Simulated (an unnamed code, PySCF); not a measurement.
Gas-phase reaction (SMILES): OB(O)C(F)(F)F + F (HF) -> OB(O)F [fluoroboronic acid] + FC(F)F [fluoroform]; hydrogen fluoride cleaves one B-C bond, a model of a ligand-exchange step.

Structures are relaxed separately at B3LYP-D3(BJ)/def2-TZVP in the unnamed code, one conformer each, not searched for the lowest. Valence correlation only, unless marked. No spin-orbit coupling. No relativistic terms. CBS marks a two-point X^-3 extrapolation of the correlation energy; Hartree-Fock from the larger set. Thermal terms are rigid-rotor harmonic-oscillator values from B3LYP-D3(BJ) frequencies (unnamed code or PySCF) at 298.15 K and 1 atm. 1 Eh = 627.5095 kcal/mol.

```json
[
 {"species": "OB(O)C(F)(F)F", "E, CCSD(T)/CBS(cc-pVTZ,cc-pVQZ) (unnamed code) (Eh)": "-513.87563", "E, wB97M-V/def2-TZVPD (unnamed code) (Eh)": "-514.36332", "H - E (Eh)": "0.05623"},
 {"species": "F (HF)", "E, CCSD(T)/CBS(cc-pVTZ,cc-pVQZ) (unnamed code) (Eh)": "-100.39146", "E, wB97M-V/def2-TZVPD (unnamed code) (Eh)": "-100.46200", "H - E (Eh)": "0.01259"},
 {"species": "OB(O)F", "E, CCSD(T)/CBS(cc-pVTZ,cc-pVQZ) (unnamed code) (Eh)": "-276.30590", "E, wB97M-V/def2-TZVPD (unnamed code) (Eh)": "-276.56989", "H - E (Eh)": "0.04166"},
 {"species": "FC(F)F", "E, CCSD(T)/CBS(cc-pVTZ,cc-pVQZ) (unnamed code) (Eh)": "-338.01857", "E, wB97M-V/def2-TZVPD (unnamed code) (Eh)": "-338.31161", "H - E (Eh)": "0.02949"}
]
```

### Question
Work out ΔE and ΔH at 298.15 K at the first level, then ΔH at the second.

### Answer

1. ΔE = [(-276.30590) + (-338.01857)] - [(-513.87563) + (-100.39146)] = -0.05738 Eh = -36.0 kcal/mol at CCSD(T)/CBS(cc-pVTZ,cc-pVQZ).
2. The terms H - E add up to 0.00233 Eh, so ΔH = (-0.05738 + (0.00233))×627.5095 = -34.5 kcal/mol.
3. At wB97M-V/def2-TZVPD the same steps give ΔE = -35.3 and ΔH = -33.8 kcal/mol, a shift of +0.7 from the first level.
4. These values are not checked against measurement here, since the tables used lack a sound gas-phase enthalpy of formation for at least one species.
